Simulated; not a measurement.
Reaction (isomerisation): `COBC=O` → `BC(=O)CO`

Calculated with an electronic-structure code (gas phase, PBE0-D4/def2-TZVP geometries, no zero-point term in ΔE). CCSD(T)/CBS is the MP2 limit (def2-TZVPP, def2-QZVPP) plus CCSD(T) − MP2 in def2-TZVPP, frozen cores. DFT in def2-TZVPP. One conformer a species, not always the lowest. Close contacts that the SMILES don't draw, and that count in the energies: O···B 1.73 Å in `BC(=O)CO`.

`COBC=O`:

```xyz
10

C     0.704   -0.727    1.427
O     0.559    0.108    0.294
B    -0.521    0.078   -0.493
C    -0.513    1.092   -1.729
O    -1.427    1.167   -2.516
H     0.828   -0.098    2.310
H    -0.167   -1.375    1.555
H     1.601   -1.336    1.300
H    -1.441   -0.663   -0.286
H     0.377    1.755   -1.862
```

`BC(=O)CO`:

Z-matrix (Å, degrees):
```
B
O 1 1.731
C 1 1.603 2 82.1
H 1 1.198 2 106.8 3 -118.4
H 1 1.204 2 106.3 3 115.7
C 2 1.467 1 90.8 3 -3.6
H 2 0.962 1 113.0 3 -117.8
O 3 1.198 1 140.0 2 -176.9
H 6 1.091 2 111.4 1 -114.3
H 6 1.090 2 109.0 1 123.1
```

```csv
level,ΔE (kJ/mol),difference from CCSD(T)/CBS
LDA (SPW92),102.0,-34.9
PBE0-D4,122.1,-14.8
CAM-B3LYP-D4,139.8,2.9
PBE-QIDH,127.3,-9.6
PBE,122.5,-14.4
PBE0,124.2,-12.7
CAM-B3LYP,141.8,4.9
CCSD(T)/def2-TZVPP,136.2,-0.7
HF/def2-QZVPP,166.9,30.0
CCSD/CBS(def2),140.9,4.0
CCSD(T)/CBS,136.9,0
```

Largest T1 diagnostic among the species: 0.015.

In def2-TZVPP, CCSD(T) changes the Hartree–Fock value by −29.2 kJ/mol (the triples alone add −4.0 kJ/mol) and MP2 changes it by −31.5 kJ/mol. Leaving LDA and LC-ωPBE aside and taking each functional with its dispersion term where it has one, the values, not all of them listed here, spread over 26.4 kJ/mol, from revPBE-D4 to BHLYP-D4. LDA lies −20.5 kJ/mol from PBE without D4.

CCSD(T)/CBS has its own doubt, a few kJ/mol and more with outer-core shells, so smaller differences from it don't rank the levels.

Wall-clock times of runs on species here (10 atoms): revPBE-D4/def2-TZVPP single point (2 runs), 2.8 to 2.9 s each; LC-wPBE/def2-TZVPP single point (2 runs), 3.2 to 4 s each; BHLYP-D4/def2-TZVPP single point (2 runs), 3.6 to 4.2 s each; B3LYP-D4/def2-TZVPP single point (2 runs), 5.5 to 7 s each; PBE0-D4/def2-TZVP relaxation (2 runs), 45 to 54 s each; CCSD(T)/def2-TZVPP single point (2 runs), 2.8 to 3.3 min each. They ran on 2 threads of Arm Neoverse V1. The hosts were shared with other jobs. The program was a development build.
